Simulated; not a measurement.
## Appearance energy of a fragment ion: C3H9BO → [C3H7]+ + BH2O + e⁻

Species: C3H9BO `BOC(C)C`, singlet; [C3H7]+ `C[CH+]C`, singlet; BH2O `B[O]`, doublet. 

Shapes, held fixed at every level: PBE0-D4/def2-TZVP. Flexible molecules stand in one conformer, not always the lowest. Programs: an electronic-structure code. Electronic energies: no zero-point or thermal term.

**Question.** Estimate ΔE of this reaction.

**Answer.** The highest level, CCSD(T)/CBS estimate, gives ΔE = +11.30 eV; the levels span +9.47 to +11.65. The column of differences is taken from that level and isn't an error. No measured value is set beside it here. Open shells run unrestricted unless RO is named. The CBS estimate extrapolates MP2 from def2-TZVPP and def2-QZVPP and adds CCSD(T) − MP2 in the triple-zeta set, cores frozen. The onset seen in experiment also holds zero-point changes and kinetic shifts.

```csv
level,kind,ΔE (eV),less CCSD(T)/CBS estimate
HF/def2-SVP,Hartree–Fock,+9.47,-1.83
SPW92/def2-TZVPP,LDA,+11.20,-0.10
PBE-D4/def2-TZVPP,GGA,+10.63,-0.67
PBE0-D4/def2-TZVPP,global hybrid,+10.88,-0.42
wB97M-V/def2-TZVPP,range-separated hybrid,+10.93,-0.37
MP2/def2-SVP,perturbation theory,+11.43,+0.13
MP2/def2-TZVPP,perturbation theory,+11.65,+0.35
CCSD(T)/CBS estimate,coupled cluster or CI,+11.30,0.00
```

Timing: 21 of the runs behind this (inputs of 4 to 14 atoms) took 0.35 s to 3.6 min of wall time each (median 2.3 s), on 2 to 4 threads (processor not recorded). Of these: CCSD(T)/def2-SVP single point (3 runs), 0.5 to 7 s each; PBE0-D4/def2-TZVP vibrational analysis (3 runs), 8.5 s to 2.8 min each. This isn't a like-for-like benchmark. The program was a development build.
